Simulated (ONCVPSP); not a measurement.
An all-electron radial function and its pseudo partner (Th (Z = 90))

Columns: radius, all-electron u(r) and pseudo u(r) of the 6p shell (level -23.33 eV) of thorium in the configuration [Xe] 4f14 5d10 6s2 6p6 6d2 7s2; Wu-Cohen, scalar-relativistic, ONCV scheme, ONCVPSP 4.0.1.

```
r (bohr)  all-electron  pseudo
   0.160       -0.0733  0.0143
   0.320        0.2606  0.0571
   0.480       -0.2532  0.1282
   0.640       -0.4652  0.2254
   0.800       -0.2719  0.3428
   0.960        0.0799  0.4706
   1.120        0.4133  0.5955
   1.280        0.6574  0.7035
   1.440        0.8024  0.7827
   1.600        0.8637  0.8256
   1.760        0.8635  0.8308
   1.920        0.8225  0.8022
   2.080        0.7575  0.7479
   2.240        0.6809  0.6776
   2.400        0.6010  0.6003
   2.560        0.5233  0.5232
   2.720        0.4508  0.4507
   2.880        0.3851  0.3851
   3.040        0.3268  0.3268
   3.200        0.2759  0.2759
   3.360        0.2319  0.2319
   3.520        0.1942  0.1942
   3.680        0.1622  0.1622
   3.840        0.1351  0.1351
   4.000        0.1123  0.1123
   4.160        0.0931  0.0931
```

**Question.** How many radial nodes do the two functions have?

**Answer.** The all-electron 6p function has n − l − 1 = 4 (the table is too coarse to show those close to the nucleus); the pseudo-wave has 0, since the states of the same l below it are removed with the core.

**Question.** At about which radius was the pseudo-wave matched?

**Answer.** 2.70 bohr, where the columns begin to agree (steps of 0.16 bohr).

**Question.** Where does each function peak?

**Answer.** Outermost all-electron maximum near 1.60 bohr, pseudo maximum near 1.76 bohr (to the table’s step).

**Question.** Is the pseudo-wave norm-conserving?

**Answer.** Yes: the ONCV scheme keeps the norm inside the radius equal to the all-electron one, which fixes the energy derivative of the logarithmic derivative at the level.

Timing: the ONCVPSP run behind this took 5.3 s (wall time) on one thread (processor not recorded).
